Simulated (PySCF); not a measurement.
**Ionisation energy of Bk⁵⁵⁺ by level of theory**

Bk⁵⁵⁺ [Kr] 4d6 (5D) → Bk⁵⁶⁺ [Kr] 4d5 (6S), as a difference of total energies. Computed with PySCF 2.14 in an uncontracted even-tempered set (18 s from 8 bohr⁻², ratio 2.5; 14 p from 10 bohr⁻², ratio 2.5; 8 d from 10 bohr⁻², ratio 2.5; 4 f from 46 bohr⁻², ratio 2.7; 3 g from 69 bohr⁻², ratio 2.7), with scalar relativity by spin-free X2C-1e. Correlated levels: outer shells: [Ar] 3d10 frozen; virtual orbitals above 40 to 60 times the deepest correlated orbital energy dropped. The calculations carry no spin-orbit coupling.

```csv
method,ionisation energy (eV)
UHF,3413.0
LDA,3416.8
PBE,3417.0
PBE0,3416.6
r2SCAN,3415.7
MP2 (outer shells),3413.3
SCS-MP2 (outer shells),3413.5
```

Spin-orbit coupling is strong in these open shells (close to jj coupling). The scalar numbers leave it out and a first-order estimate fails, so it can dominate the gap to the real levels.

Breit and QED terms and the two-electron picture change are absent.

For comparison: 3393 ± 5 eV (theoretical estimate listed by NIST; NIST Atomic Spectra Database, ionization energies).
